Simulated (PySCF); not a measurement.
All values below come from PBE-D3(BJ)/def2-TZVP // PBE-D3(BJ)/def2-SVP run with PySCF 2.14.0. Gas-phase values, no solvent. One relaxed conformer stands for a flexible species; it need not be the lowest. 

Reference species: [Zr(NH2)4] (neutral, multiplicity 1).

The HOMO is -5.34 eV and the coordination number is 4. The HOMO–LUMO gap comes out as 4.50 eV.

Changed species: [Zr(NH2)(OCH3)3] (3 of 4 NH2 replaced by OCH3; the reference has 0 of 4 NH2 replaced by OCH3).

### Question
What does the change do to the HOMO, coordination number and HOMO–LUMO gap?

### Answer
the HOMO drops by 0.07 eV, to -5.41 eV; the coordination number is nearly the same; the HOMO–LUMO gap rises by 0.27 eV, to 4.77 eV.
